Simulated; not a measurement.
Relaxation of HfCl3(OH) (intended: SMILES [OH][Hf]([Cl])([Cl])[Cl]; torsions set: Cl2-Hf1-O5-H6 = 0 deg). Method: PBE0/def2-TZVP with def2 ECPs, restricted as run.

Input:
```yaml
crystal:
  periodic: [false, false, false]
  atoms:
    - { symbol: Hf, position_ang: [0.2363, -0.1673, 0.0148] }
    - { symbol: Cl, position_ang: [2.1885, 0.7022, -0.6797] }
    - { symbol: Cl, position_ang: [0.6212, -0.9523, 2.078] }
    - { symbol: Cl, position_ang: [-0.1441, -1.9993, -1.2272] }
    - { symbol: O, position_ang: [-1.3467, 0.7573, 0.0356] }
    - { symbol: H, position_ang: [-1.5551, 1.6595, -0.2214] }
basis:
  gaussian: { orbitals: def2-TZVP }
hamiltonian:
  xc: pbe0
magnetization:
  spin_polarized: false
relax:
  f_tol: 0.004
  max_steps: 150
  escape_saddle: false
```

Output:

```
[...]
reference -40933.92366947 eV, -1504.2939488431 hartree; 36, 36 occupied and 152, 152 virtual orbitals, 1392 factors
relax step   2: F+E_penalty+E_count = -40933.92363650 eV  Δ(F+E_penalty+E_count) = -4.752e-1 eV  max|allowed force component| = 7.645e-1 eV/Å  Δτ_max = 0.1945 Å  (35 SCF iters, accepted)
these checks for a lower state are left out or cut short: starts, cluster_reference, orbital_swaps, neighbouring_geometries, increment
integrals: 0.14 GiB planned
1392 factors; their error is unknown
mean field: 1.22 GiB planned
mean field evaluation 32: about -40933.9829 eV, gradient 2.4e-3 eV
mean field -40933.98287634 eV, -1504.2961246554 hartree, gradient 9.4e-6 eV, S^2 0.000000; 0 other end points of the search recorded, 0 dependent functions left out
the calculation of the forces begins
reference -40933.98290922 eV, -1504.2961258638 hartree; 36, 36 occupied and 152, 152 virtual orbitals, 1392 factors
relax step   3: F+E_penalty+E_count = -40933.98287634 eV  Δ(F+E_penalty+E_count) = -5.924e-2 eV  max|allowed force component| = 3.458e-1 eV/Å  Δτ_max = 0.0889 Å  (37 SCF iters, accepted)
these checks for a lower state are left out or cut short: starts, cluster_reference, orbital_swaps, neighbouring_geometries, increment
integrals: 0.14 GiB planned
1392 factors; their error is unknown
mean field: 1.22 GiB planned
mean field -40933.99024107 eV, -1504.2963953043 hartree, gradient 9.8e-6 eV, S^2 0.000000; 0 other end points of the search recorded, 0 dependent functions left out
the calculation of the forces begins
reference -40933.99027396 eV, -1504.2963965129 hartree; 36, 36 occupied and 152, 152 virtual orbitals, 1392 factors
relax step   4: F+E_penalty+E_count = -40933.99024107 eV  Δ(F+E_penalty+E_count) = -7.365e-3 eV  max|allowed force component| = 2.074e-1 eV/Å  Δτ_max = 0.0183 Å  (32 SCF iters, accepted)
these checks for a lower state are left out or cut short: starts, cluster_reference, orbital_swaps, neighbouring_geometries, increment
integrals: 0.14 GiB planned
1392 factors; their error is unknown
mean field: 1.22 GiB planned
mean field -40934.01197644 eV, -1504.2971940641 hartree, gradient 7.8e-6 eV, S^2 0.000000; 0 other end points of the search recorded, 0 dependent functions left out
the calculation of the forces begins
reference -40934.01200943 eV, -1504.2971952768 hartree; 36, 36 occupied and 152, 152 virtual orbitals, 1392 factors
relax step   5: F+E_penalty+E_count = -40934.01197644 eV  Δ(F+E_penalty+E_count) = -2.174e-2 eV  max|allowed force component| = 1.644e-1 eV/Å  Δτ_max = 0.1053 Å  (37 SCF iters, accepted)
these checks for a lower state are left out or cut short: starts, cluster_reference, orbital_swaps, neighbouring_geometries, increment
integrals: 0.14 GiB planned
1392 factors; their error is unknown
mean field: 1.22 GiB planned
mean field -40933.78922529 eV, -1504.2890081107 hartree, gradient 2.3e-5 eV, S^2 0.000000; 0 other end points of the search recorded, 0 dependent functions left out
the calculation of the forces begins
reference -40933.78925891 eV, -1504.2890093461 hartree; 36, 36 occupied and 152, 152 virtual orbitals, 1392 factors
relax step   6: F+E_penalty+E_count = -40933.78922529 eV  Δ(F+E_penalty+E_count) = +2.228e-1 eV  max|allowed force component| = 3.294e0 eV/Å  Δτ_max = 0.1950 Å  (35 SCF iters, rejected (line search))
these checks for a lower state are left out or cut short: starts, cluster_reference, orbital_swaps, neighbouring_geometries, increment
integrals: 0.14 GiB planned
1392 factors; their error is unknown
mean field: 1.22 GiB planned
mean field evaluation 64: about -40934.0228 eV, gradient 1.7e-5 eV
mean field -40934.02281656 eV, -1504.2975924313 hartree, gradient 1.7e-5 eV, S^2 0.000000; 0 other end points of the search recorded, 0 dependent functions left out
the calculation of the forces begins
reference -40934.02284966 eV, -1504.2975936477 hartree; 36, 36 occupied and 152, 152 virtual orbitals, 1392 factors
relax step   7: F+E_penalty+E_count = -40934.02281656 eV  Δ(F+E_penalty+E_count) = -1.084e-2 eV  max|allowed force component| = 3.685e-1 eV/Å  Δτ_max = 0.0950 Å  (30 SCF iters, accepted)
these checks for a lower state are left out or cut short: starts, cluster_reference, orbital_swaps, neighbouring_geometries, increment
integrals: 0.14 GiB planned
1392 factors; their error is unknown
mean field: 1.22 GiB planned
mean field -40934.03280544 eV, -1504.2979595158 hartree, gradient 6.2e-6 eV, S^2 0.000000; 0 other end points of the search recorded, 0 dependent functions left out
the calculation of the forces begins
reference -40934.03283868 eV, -1504.2979607376 hartree; 36, 36 occupied and 152, 152 virtual orbitals, 1392 factors
relax step   8: F+E_penalty+E_count = -40934.03280544 eV  Δ(F+E_penalty+E_count) = -9.989e-3 eV  max|allowed force component| = 1.011e-1 eV/Å  Δτ_max = 0.0999 Å  (37 SCF iters, accepted)
these checks for a lower state are left out or cut short: starts, cluster_reference, orbital_swaps, neighbouring_geometries, increment
integrals: 0.14 GiB planned
1392 factors; their error is unknown
mean field: 1.22 GiB planned
mean field -40934.03433801 eV, -1504.2980158370 hartree, gradient 9.7e-6 eV, S^2 0.000000; 0 other end points of the search recorded, 0 dependent functions left out
the calculation of the forces begins
reference -40934.03437127 eV, -1504.2980170593 hartree; 36, 36 occupied and 152, 152 virtual orbitals, 1392 factors
relax step   9: F+E_penalty+E_count = -40934.03433801 eV  Δ(F+E_penalty+E_count) = -1.533e-3 eV  max|allowed force component| = 7.349e-2 eV/Å  Δτ_max = 0.0493 Å  (30 SCF iters, accepted)
these checks for a lower state are left out or cut short: starts, cluster_reference, orbital_swaps, neighbouring_geometries, increment
integrals: 0.14 GiB planned
1392 factors; their error is unknown
mean field: 1.22 GiB planned
mean field -40934.03459357 eV, -1504.2980252285 hartree, gradient 6.3e-6 eV, S^2 0.000000; 0 other end points of the search recorded, 0 dependent functions left out
the calculation of the forces begins
reference -40934.03462683 eV, -1504.2980264509 hartree; 36, 36 occupied and 152, 152 virtual orbitals, 1392 factors
relax step  10: F+E_penalty+E_count = -40934.03459357 eV  Δ(F+E_penalty+E_count) = -2.556e-4 eV  max|allowed force component| = 1.357e-3 eV/Å  Δτ_max = 0.0187 Å  (32 SCF iters, accepted)
these checks for a lower state are left out or cut short: starts, cluster_reference, orbital_swaps, neighbouring_geometries, increment
integrals: 0.14 GiB planned
1392 factors; their error is unknown
mean field: 1.22 GiB planned
mean field -40934.03460309 eV, -1504.2980255785 hartree, gradient 6.2e-6 eV, S^2 0.000000; 0 other end points of the search recorded, 0 dependent functions left out
the calculation of the forces begins
reference -40934.03463636 eV, -1504.2980268010 hartree; 36, 36 occupied and 152, 152 virtual orbitals, 1392 factors
relax step  11: F+E_penalty+E_count = -40934.03460309 eV  Δ(F+E_penalty+E_count) = -9.525e-6 eV  max|allowed force component| = 7.775e-3 eV/Å  Δτ_max = 0.0071 Å  (33 SCF iters, accepted)
these checks for a lower state are left out or cut short: starts, cluster_reference, orbital_swaps, neighbouring_geometries, increment
integrals: 0.14 GiB planned
1392 factors; their error is unknown
mean field: 1.22 GiB planned
mean field evaluation 96: about -40934.0346 eV, gradient 1.9e-1 eV
mean field -40934.03460459 eV, -1504.2980256333 hartree, gradient 6.2e-6 eV, S^2 0.000000; 0 other end points of the search recorded, 0 dependent functions left out
the calculation of the forces begins
reference -40934.03463785 eV, -1504.2980268558 hartree; 36, 36 occupied and 152, 152 virtual orbitals, 1392 factors
relax step  12: F+E_penalty+E_count = -40934.03460459 eV  Δ(F+E_penalty+E_count) = -1.492e-6 eV  max|allowed force component| = 7.483e-4 eV/Å  Δτ_max = 0.0009 Å  (33 SCF iters, accepted)
integrals: 0.14 GiB planned
1392 factors; their error is unknown
mean field: 1.22 GiB planned
mean field -40934.03460459 eV, -1504.2980256333 hartree, gradient 3.1e-5 eV, S^2 0.000000; 1 other end points of the search recorded, 0 dependent functions left out
the calculation of the forces begins
reference -40934.03463785 eV, -1504.2980268558 hartree; 36, 36 occupied and 152, 152 virtual orbitals, 1392 factors
Total energy: -40934.03463785 eV, -1504.2980268558 hartree
Atom 0 at     0.302682    -0.264544     0.019890 Å, force    -0.000748     0.000098     0.000140 eV/Å
Atom 1 at     2.266957     0.757362    -0.731992 Å, force     0.000432     0.000146    -0.000198 eV/Å
Atom 2 at     0.569919    -0.959223     2.236651 Å, force     0.000208    -0.000055     0.000531 eV/Å
Atom 3 at    -0.198807    -2.106071    -1.331114 Å, force     0.000047    -0.000215    -0.000393 eV/Å
Atom 4 at    -1.112073     0.973174    -0.073124 Å, force     0.000119    -0.000105    -0.000069 eV/Å
Atom 5 at    -1.828579     1.599401    -0.120212 Å, force    -0.000058     0.000131    -0.000010 eV/Å
Dipole moment:    -0.450656     0.394218    -0.029673 e Å
```

Vibrations at the relaxed geometry, end of the output:

```
mean field -40934.03459659 eV, -1504.2980253396 hartree, gradient 2.4e-6 eV, S^2 0.000000; 0 other end points of the search recorded, 0 dependent functions left out
the calculation of the forces begins
reference -40934.03462977 eV, -1504.2980265587 hartree; 36, 36 occupied and 152, 152 virtual orbitals, 1392 factors
Total energy: -40934.03463078 eV, -1504.2980265959 hartree
Atom 0 at     0.302682    -0.264543     0.019890 Å, force    -0.001515     0.000235     0.000376 eV/Å
Atom 1 at     2.266957     0.757362    -0.731992 Å, force     0.000689    -0.000028    -0.000049 eV/Å
Atom 2 at     0.569919    -0.959223     2.236651 Å, force     0.000530     0.000153     0.000361 eV/Å
Atom 3 at    -0.198807    -2.106071    -1.331114 Å, force     0.000192    -0.000349    -0.000644 eV/Å
Atom 4 at    -1.112073     0.973174    -0.073124 Å, force     0.000158    -0.000144    -0.000037 eV/Å
Atom 5 at    -1.828579     1.599401    -0.120212 Å, force    -0.000053     0.000133    -0.000007 eV/Å
Dipole moment:    -0.450658     0.394218    -0.029673 e Å
Vibrations: 96.57 96.58 103.99 148.10 148.16 242.81 243.33 375.49 384.31 384.34 738.44 4003.08 cm⁻¹, zero-point energy 0.431789 eV
```

Outcome: the intended bonds are there; minimum. Spin–orbit coupling is left out, which matters for heavy atoms. Bonds are judged by distance (1.2 times the sum of covalent radii, 1.32 for bridging hydrogen, 1.5 where pieces are held stiffly; atoms across a flat four-ring of two O, N, S or halogen bridges, and doubly bridged s-block atoms, are not joined).
